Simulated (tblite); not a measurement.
Species: C₄H₁₂O₂Si₂.
Numbering: `[SiH3:1][O:2][C@H:3]1[CH2:4][O:5][CH2:6][CH2:7][SiH2:8]1` (hydrogens: H9, H10, H11 on Si1; H12 on C3; H13, H14 on C4; H15, H16 on C6; H17, H18 on C7; H19, H20 on Si8)

Computed with GFN2-xTB (tblite), gas phase: L-BFGS steps from a force-field or distance-geometry start until the largest atomic force falls under 0.01 eV/Å.

At the end of the run (lengths in Å): Si1–O2 1.614, C3–C4 1.536, Si8–H20 1.467, C4–O5 1.404, C3–Si8 1.914, O2–C3 1.408, Si8–H19 1.464, Si1–O2–C3 129.4°, O2–C3–Si8 111.9°, O5–C6–C7 113.6°, O2–C3–C4 107.9°, Si1–O2–C3–C4 143°, O2–C3–C4–O5 179°, C3–C4–O5–C6 -73°, H12–C3–C4–O5 -63°, H9–Si1–O2–C3 65°.

Problem. These geometries were met on the way; a selection of coordinates is given. Order them by energy above the end point, lowest first.
A. Si1–O2 1.627, C3–C4 1.540, Si8–H20 1.469, C4–O5 1.407, C3–Si8 1.910, O2–C3 1.412, Si8–H19 1.462, Si1–O2–C3 123.7°, O2–C3–Si8 114.3°, O5–C6–C7 113.1°, O2–C3–C4 110.0°, Si1–O2–C3–C4 140°, O2–C3–C4–O5 -176°, C3–C4–O5–C6 -74°, H12–C3–C4–O5 -59°, H9–Si1–O2–C3 61°
B. Si1–O2 1.620, C3–C4 1.532, Si8–H20 1.467, C4–O5 1.401, C3–Si8 1.922, O2–C3 1.415, Si8–H19 1.465, Si1–O2–C3 123.2°, O2–C3–Si8 113.1°, O5–C6–C7 113.4°, O2–C3–C4 109.8°, Si1–O2–C3–C4 140°, O2–C3–C4–O5 -177°, C3–C4–O5–C6 -74°, H12–C3–C4–O5 -59°, H9–Si1–O2–C3 62°
C. Si1–O2 1.679, C3–C4 1.562, Si8–H20 1.491, C4–O5 1.428, C3–Si8 1.937, O2–C3 1.424, Si8–H19 1.486, Si1–O2–C3 119.7°, O2–C3–Si8 116.6°, O5–C6–C7 110.6°, O2–C3–C4 107.6°, Si1–O2–C3–C4 142°, O2–C3–C4–O5 -177°, C3–C4–O5–C6 -76°, H12–C3–C4–O5 -56°, H9–Si1–O2–C3 58°
D. Si1–O2 1.622, C3–C4 1.540, Si8–H20 1.461, C4–O5 1.410, C3–Si8 1.925, O2–C3 1.430, Si8–H19 1.472, Si1–O2–C3 122.9°, O2–C3–Si8 115.7°, O5–C6–C7 112.0°, O2–C3–C4 109.9°, Si1–O2–C3–C4 141°, O2–C3–C4–O5 -176°, C3–C4–O5–C6 -74°, H12–C3–C4–O5 -58°, H9–Si1–O2–C3 58°
E. Si1–O2 1.618, C3–C4 1.531, Si8–H20 1.466, C4–O5 1.406, C3–Si8 1.913, O2–C3 1.408, Si8–H19 1.463, Si1–O2–C3 124.4°, O2–C3–Si8 112.8°, O5–C6–C7 113.7°, O2–C3–C4 109.6°, Si1–O2–C3–C4 139°, O2–C3–C4–O5 -177°, C3–C4–O5–C6 -73°, H12–C3–C4–O5 -59°, H9–Si1–O2–C3 62°

Solution. E (0.023 eV), B (0.039 eV), A (0.069 eV), D (0.134 eV), C (0.248 eV).

```tsv
step	E above end (eV)	rms distance from the end, all atoms (Å)	largest force (eV/Å)	rms shift of all bonds from the end (Å)
13	0.023	0.133	0.107	0.002
10	0.039	0.142	0.172	0.004
6	0.069	0.154	0.272	0.005
2	0.134	0.169	0.457	0.008
0	0.248	0.174	1.442	0.021
```

Rows stand in the order of the answer.

Timing: the GFN2-xTB geometry optimisation behind this (20 atoms in its input) took 2 s (wall time) on one thread of Intel Xeon at 2.5 GHz, with a peak memory of 0.18 GiB. The host was shared, so the time is rough.
